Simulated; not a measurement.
Values are calculated unless marked as measured or tabulated.
Db V, 101 electrons, occupied as [Xe] 4f14 5d10 5f14 6s1.5 6p6 6d1 7d0.5 (fractional occupations, a model configuration).

Code: a radial shooting solver on a logarithmic mesh with Libxc functionals. Model: scalar-relativistic Kohn-Sham, AM05, spin-polarised, spherical densities, point nucleus; open shells are filled with parallel spins first (spin-orbit coupling, left out, can overturn this in heavy ions).

Energy parts (eV):
part                       energy
total                 -1074767.71
kinetic                1365537.33
electron-nucleus      -2810309.81
Hartree                 385935.75
exchange-correlation    -15930.98

Orbitals (lengths in bohr, moments of r in powers of bohr; <r^-3> diverges for s and p1/2; r(max) is where P^2 peaks):
| orbital | occ. | eigenvalue (eV) | r(max) | <r^4> | <1/r> | <r^-3> |
|---|---|---|---|---|---|---|
| 1s up | 1 | -162312.7 | 0.006171 | 9.196e-08 | 161.9 | - |
| 1s down | 1 | -162312.7 | 0.006171 | 9.196e-08 | 161.9 | - |
| 2s up | 1 | -32072.76 | 0.03866 | 0.00001171 | 38.12 | - |
| 2s down | 1 | -32072.69 | 0.03866 | 0.00001171 | 38.12 | - |
| 2p up | 3 | -25038.29 | 0.03478 | 0.00001277 | 28.71 | 85470 |
| 2p down | 3 | -25038.23 | 0.03478 | 0.00001277 | 28.71 | 85470 |
| 3s up | 1 | -8460.467 | 0.1109 | 0.0004143 | 13.76 | - |
| 3s down | 1 | -8460.423 | 0.1109 | 0.0004143 | 13.76 | - |
| 3p up | 3 | -6566.761 | 0.1176 | 0.0005663 | 11.19 | 21870 |
| 3p down | 3 | -6566.717 | 0.1176 | 0.0005663 | 11.19 | 21870 |
| 3d up | 5 | -5277.990 | 0.09690 | 0.0004481 | 10.19 | 2101 |
| 3d down | 5 | -5277.938 | 0.09690 | 0.0004481 | 10.19 | 2101 |
| 4s up | 1 | -2352.485 | 0.2458 | 0.007888 | 6.023 | - |
| 4s down | 1 | -2352.415 | 0.2458 | 0.007888 | 6.023 | - |
| 4p up | 3 | -1739.039 | 0.2705 | 0.01207 | 5.036 | 6158 |
| 4p down | 3 | -1738.963 | 0.2705 | 0.01207 | 5.036 | 6158 |
| 4d up | 5 | -1248.128 | 0.2729 | 0.01472 | 4.530 | 552.3 |
| 4d down | 5 | -1248.044 | 0.2729 | 0.01472 | 4.530 | 552.3 |
| 4f up | 7 | -767.6720 | 0.2315 | 0.01415 | 4.186 | 128.8 |
| 4f down | 7 | -767.5924 | 0.2315 | 0.01415 | 4.186 | 128.8 |
| 5s up | 1 | -599.3016 | 0.4948 | 0.1215 | 2.820 | - |
| 5s down | 1 | -599.1589 | 0.4948 | 0.1214 | 2.820 | - |
| 5p up | 3 | -399.2659 | 0.5604 | 0.2153 | 2.348 | 1668 |
| 5p down | 3 | -399.1139 | 0.5604 | 0.2151 | 2.348 | 1668 |
| 5d up | 5 | -226.6161 | 0.6210 | 0.3969 | 1.984 | 127.8 |
| 5d down | 5 | -226.4046 | 0.6209 | 0.3955 | 1.985 | 127.9 |
| 5f up | 7 | -68.8106 | 0.7217 | 1.578 | 1.477 | 18.31 |
| 5f down | 7 | -68.3735 | 0.7209 | 1.547 | 1.482 | 18.43 |
| 6s up | 1 | -129.7427 | 1.017 | 2.560 | 1.222 | - |
| 6s down | 0.5 | -129.0235 | 1.016 | 2.540 | 1.224 | - |
| 6p up | 3 | -80.9099 | 1.237 | 6.335 | 0.9474 | 286.2 |
| 6p down | 3 | -79.9442 | 1.235 | 6.287 | 0.9503 | 288.5 |
| 6d up | 1 | -41.8328 | 1.639 | 24.76 | 0.6680 | 13.63 |
| 6d down | 0 | -40.7202 | 1.635 | 25.16 | 0.6673 | 13.63 |
| 7d up | 0.5 | -19.4657 | 4.070 | 522.3 | 0.3031 | 3.159 |

The highest occupied level is 7d up at -19.466 eV. The configuration is held as typed, so some empty levels lie below it. Summed over all electrons, <r^2> = 52.72 bohr^2, which gives a Langevin (diamagnetic) susceptibility term of -41.8 x 10^-6 cm^3/mol.

Time and hardware: the run behind this took 0.59 s of wall time on one thread (processor not recorded).
